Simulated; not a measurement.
Cartesian coordinates (Å):
```xyz
8

C     -1.4440     0.0200    -0.1133
C     -0.2075    -0.0583     0.5830
C      1.0595     0.0127    -0.0644
N      2.1000     0.0825    -0.5285
H     -1.5337    -0.2043    -1.1822
H     -2.3463     0.2984     0.4455
H     -0.1766    -0.2014     1.6745
H      3.0424     0.1386    -0.9434
```
Charge +2, spin multiplicity 2.

The numbers are results of an electronic-structure code with frozen-core CCSD(T)/cc-pVTZ // r2SCAN-D4/def2-TZVP, not measurements.

The HF energy is -169.58997 Ha and the MP2 correlation energy comes out as -0.57324 Ha.

Problem. Estimate the CCSD correlation energy, the (T) correction, the total energy and the T1 diagnostic.

Solution. 
```
Item                             Value
-----------------------  -------------
CCSD correlation energy    -0.61461 Ha
(T) correction             -0.02788 Ha
CCSD(T) total energy     -170.23245 Ha
T1 diagnostic                    0.033
```
